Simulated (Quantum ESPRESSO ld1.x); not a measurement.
Results of a calculation; reference values are marked as such.
Charge is removed step by step from the 6p down level of Cf+, starting from [Hg] 5f10 6p(up 3, down 3) 7s1. Code: ld1.x of Quantum ESPRESSO 7.5. Model: scalar-relativistic Kohn-Sham, LDA (Slater exchange, Perdew-Wang correlation), spin-polarised, spherical densities, point nucleus; open shells are filled with parallel spins first.

removed (e)  E - E(0) (eV)  eigenvalue (eV)  E minus straight line (eV)
0                    0.000          -30.165                       0.000
0.2                  6.233          -32.285                      -0.872
0.4                 12.895          -34.448                      -1.315
0.6                 19.992          -36.648                      -1.322
0.8                 27.533          -38.882                      -0.886
1                   35.524          -41.147                       0.000

Removing the whole electron costs 35.524 eV by Delta-SCF, against 30.165 eV from minus the eigenvalue at the starting occupation. Integrating minus the eigenvalue over the occupation (Janak's theorem) gives 35.584 eV. In this scalar-relativistic scheme the density is built from large components alone, so the theorem holds only approximately. The mean slope of the eigenvalue, de/dn, is 11.0 eV per electron.

Run times: 6 timed runs behind this needed 1.1 to 1.3 s of wall time each (median 1.2 s), on one thread (processor not recorded).
